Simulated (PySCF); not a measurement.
Members of one series of related molecules.

All values: CAM-B3LYP/def2-SVPD (PySCF) at GFN2-xTB geometries, gas phase, one conformer each. Core orbitals are frozen in the response; Δα² is half the sum of the squared differences of the principal polarisabilities.

(1) Rank by HOMO energy, highest first.
A. `[H]/P=C(\C)N(C)C`
B. `[H]/P=C(\C)OC`
C. `[H]/P=C(/F)C(F)(F)F`
D. `[H]/P=C(/C)C=C`
E. `[H]/P=C(/C)C(C)C`
F. `[H]/P=C(/F)C(C)(C)C`

(2) Rank by polarisability anisotropy Δα, highest first.
A. `[H]/P=C(/F)C(C)(C)C`
B. `[H]/[P:5]=[C:3](\[CH:2]=[CH2:1])[F:4]` with C1–C2–C3–F4 0°
C. `[H]/[P:5]=[C:3](\[CH:2]=[CH2:1])[CH3:4]` with C1–C2–C3–C4 0°
D. `[H]/P=C(/F)[SiH3]`
E. `[H]/P=C(/F)C(F)(F)F`
F. `[H]/P=C(\C)N(C)C`

Results:

(1) A (-6.63 eV), B (-7.65 eV), D (-7.78 eV), E (-8.05 eV), F (-8.38 eV), C (-9.67 eV).

(2) B (9.91 Å³), C (9.47 Å³), F (6.42 Å³), D (5.08 Å³), A (4.60 Å³), E (3.78 Å³).

All values together:

```tsv
SMILES	formula	μ (D)	HOMO (eV)	LUMO (eV)	α (Å³)	Δα (Å³)	electrons	α per electron (Å³)
[H]/P=C(/F)[SiH3]	CH4FPSi	1.89	-8.77	-0.91	10.00	5.08	48	0.208
[H]/P=C(/F)C=C	C3H4FP	2.15	-8.06	-1.29	10.62	9.91	46	0.231
[H]/P=C(\C)N(C)C	C4H10NP	3.65	-6.63	0.72	13.12	6.42	56	0.234
[H]/P=C(/F)CC	C3H6FP	2.36	-8.41	-0.40	9.65	4.46	48	0.201
[H]/P=C(/F)C(C)(C)C	C5H10FP	2.44	-8.38	-0.32	13.00	4.60	64	0.203
[H]/P=C(\F)[Si](C)(C)C	C4H10FPSi	1.48	-8.50	-0.66	15.17	4.95	72	0.211
[H]/P=C(/C)C(C)C	C5H11P	1.87	-8.05	-0.15	13.09	4.63	56	0.234
[H]/P=C(/C)C=C	C4H7P	1.43	-7.78	-1.01	12.23	9.47	46	0.266
[H]/P=C(\C)OC	C3H7OP	1.08	-7.65	0.25	10.28	4.00	48	0.214
[H]/P=C(/C)CC	C4H9P	1.85	-8.06	-0.20	11.37	4.32	48	0.237
[H]/P=C(/F)C(F)(F)F	C2HF4P	1.98	-9.67	-1.65	7.98	3.78	64	0.125
[H]/P=C(/C)[SiH3]	C2H7PSi	0.92	-8.53	-0.67	11.77	5.07	48	0.245
```

Conformers: `[H]/[P:5]=[C:3](\[CH:2]=[CH2:1])[F:4]` with C1–C2–C3–F4 0°; `[H]/[P:5]=[C:3](\[CH2:2][CH3:1])[F:4]` with C1–C2–C3–F4 75°; `[H]/[P:3]=[C:2](/[CH3:1])[CH:4]([CH3:5])[CH3:6]` with C1–C2–C4–C5 -77°; `[H]/[P:5]=[C:3](\[CH:2]=[CH2:1])[CH3:4]` with C1–C2–C3–C4 0°; `[H]/[P:5]=[C:3](/[O:2][CH3:1])[CH3:4]` with C1–O2–C3–C4 178°; `[H]/[P:5]=[C:3](\[CH2:2][CH3:1])[CH3:4]` with C1–C2–C3–C4 87°.

Question: How closely does the mean polarisability follow the number of electrons in this set?

Answer: The correlation coefficient is 0.43; α per electron runs from 0.125 to 0.266 Å³.

Cost: 12 timed runs behind this (TDDFT CAM-B3LYP/def2-SVPD; inputs of 8 to 17 atoms) took 7 s to 2.1 min of wall time each (median 31 s), on one thread of various Arm Neoverse processors (where recorded). Some hosts were shared with other jobs, which can slow a run.
